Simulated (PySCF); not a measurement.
**Spinor energies of Bk⁸⁷⁺ (berkelium, charge +87)**

Start: [Ne]. Calculated with PySCF 2.14 in an even-tempered Gaussian basis (16 s from 88 bohr⁻², ratio 2.4; 14 p from 110 bohr⁻², ratio 2.4; 5 d from 390 bohr⁻², ratio 2.6; 4 f from 580 bohr⁻², ratio 2.6): generalised Hartree-Fock with the X2C-1e Hamiltonian and a Gaussian nucleus; one run each with spin-orbit coupling (SO) switched off, then screened by Boettger's factors.

| spinor shell | electrons | ε, spin-free (eV) | ε, screened SO (eV) | weight of nominal j (screened SO) | rms radius, screened SO (bohr) |
| --- | --- | --- | --- | --- | --- |
| 1s1/2 | 2 | -141908.9 | -141826.5 | 1.000 | 0.0140 |
| 2s1/2 | 2 | -34333.9 | -34313.0 | 1.000 | 0.0562 |
| 2p1/2 | 2 | -29715.7 | -33564.5 | 1.000 | 0.0467 |
| 2p3/2 | 4 | -29715.7 | -28419.9 | 1.000 | 0.0564 |

| quantity | spin-free | screened SO |
| --- | --- | --- |
| E (hartree) | -20482.04168 | -20577.46156 |
| M_J | 0 | 0 |
| ⟨J²⟩ | 0.000 | 0.000 |
| ⟨L²⟩ | 0.000 | 0.126 |
| ⟨S²⟩ | 0.000 | 0.126 |

Breit and QED terms are absent; they matter most for the inner s and p1/2 levels.

Densities and radii are taken from the X2C orbitals without a picture-change correction, which distorts them close to the nucleus.

Without spin-orbit coupling the j labels of p, d and f shells carry no meaning; the spin-free column gives the mean over the occupied spinors of each nl shell.
